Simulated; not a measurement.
Results of a calculation; reference values are marked as such.
Species: Nb XXI. Configuration: [Ar] 3d3. Level of theory: scalar-relativistic Kohn-Sham, LDA (Slater exchange, Perdew-Wang correlation), spin-polarised, spherical densities, point nucleus; open shells are filled with parallel spins first (spin-orbit coupling, left out, can overturn this in heavy ions) (a radial shooting solver on a logarithmic mesh with Libxc functionals).

Radial electron density D(r) = 4 pi r^2 rho(r):

| r (bohr) | D(r) (e/bohr) | spin D(r) |
|---|---|---|
| 0.001773 | 2.132 | -0.000106 |
| 0.001999 | 2.631 | -0.000130 |
| 0.002254 | 3.240 | -0.000160 |
| 0.002541 | 3.979 | -0.000197 |
| 0.002865 | 4.872 | -0.000240 |
| 0.00323 | 5.944 | -0.000293 |
| 0.003672 | 7.319 | -0.000360 |
| 0.00414 | 8.856 | -0.000436 |
| 0.004668 | 10.66 | -0.000524 |
| 0.005263 | 12.77 | -0.000626 |
| 0.005934 | 15.20 | -0.000743 |
| 0.00669 | 17.96 | -0.000876 |
| 0.007604 | 21.28 | -0.00104 |
| 0.008573 | 24.72 | -0.00120 |
| 0.009666 | 28.43 | -0.00137 |
| 0.0109 | 32.34 | -0.00155 |
| 0.01229 | 36.32 | -0.00173 |
| 0.01385 | 40.24 | -0.00190 |
| 0.01575 | 44.13 | -0.00204 |
| 0.01775 | 47.28 | -0.00212 |
| 0.02002 | 49.73 | -0.00210 |
| 0.02257 | 51.28 | -0.00191 |
| 0.02545 | 51.82 | -0.00142 |
| 0.02892 | 51.26 | -0.000298 |
| 0.03261 | 49.83 | 0.00180 |
| 0.03677 | 47.87 | 0.00575 |
| 0.04146 | 45.86 | 0.0130 |
| 0.04674 | 44.41 | 0.0262 |
| 0.0527 | 44.13 | 0.0495 |
| 0.0599 | 45.59 | 0.0935 |
| 0.06753 | 48.67 | 0.164 |
| 0.07614 | 53.00 | 0.279 |
| 0.08585 | 57.64 | 0.462 |
| 0.0968 | 61.32 | 0.741 |
| 0.1091 | 62.70 | 1.15 |
| 0.124 | 60.63 | 1.77 |
| 0.1399 | 55.25 | 2.55 |
| 0.1577 | 47.54 | 3.54 |
| 0.1778 | 39.30 | 4.70 |
| 0.2005 | 32.65 | 5.96 |
| 0.2278 | 29.01 | 7.24 |
| 0.2569 | 29.10 | 8.20 |
| 0.2896 | 31.28 | 8.71 |
| 0.3266 | 33.37 | 8.61 |
| 0.3682 | 33.26 | 7.87 |
| 0.4151 | 29.95 | 6.59 |
| 0.4718 | 23.47 | 4.90 |
| 0.532 | 16.28 | 3.32 |
| 0.5998 | 9.765 | 1.99 |
| 0.6763 | 5.001 | 1.04 |
| 0.7625 | 2.153 | 0.468 |
| 0.8597 | 0.7656 | 0.177 |
| 0.9771 | 0.2011 | 0.0509 |
| 1.102 | 0.04504 | 0.0126 |
| 1.242 | 0.007763 | 0.00246 |
| 1.401 | 0.001001 | 0.000361 |

D(r) has 3 maxima, at r = 0.0254, 0.108, 0.345 bohr, and minima at 0.0510, 0.241 bohr, inside which lie 2.04, 10.84 electrons.

The calculation behind this took 0.11 s of wall time on one thread (processor not recorded).
